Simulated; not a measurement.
Results of a calculation; reference values are marked as such.
The actinium ion Ac+, [Rn] 7s2. Code: a radial shooting solver on a logarithmic mesh with Libxc functionals. Model: non-relativistic Kohn-Sham, LDA (Slater exchange, Perdew-Wang correlation), spin-polarised, spherical densities, point nucleus. Every spin shell is full or empty, so the densities are truly spherical. Functionals are evaluated on that one density, not self-consistently. Rank these exchange functionals by their error against the exact value of the orbitals, and give that value: LDA, PBE, PBEsol, revPBE, RPBE, OPTX, WC, B86b, G96, EV93, APBE, SCAN, Tao-Mo, TASK, MVS.

Answer. Exact: -408.090 hartree. From best to worst, with 100 (|E| - |E exact|)/|E exact| (equal figures are ties): SCAN 0.00, MVS +0.01, B86b -0.04, APBE +0.19, RPBE -0.26, revPBE -0.29, PBE -0.37, G96 +0.44, EV93 -0.58, WC -0.62, Tao-Mo -0.87, PBEsol -1.76, TASK -1.79, OPTX +1.97, LDA -3.66.

Cost: the run behind this took 0.27 s on one thread (processor not recorded).
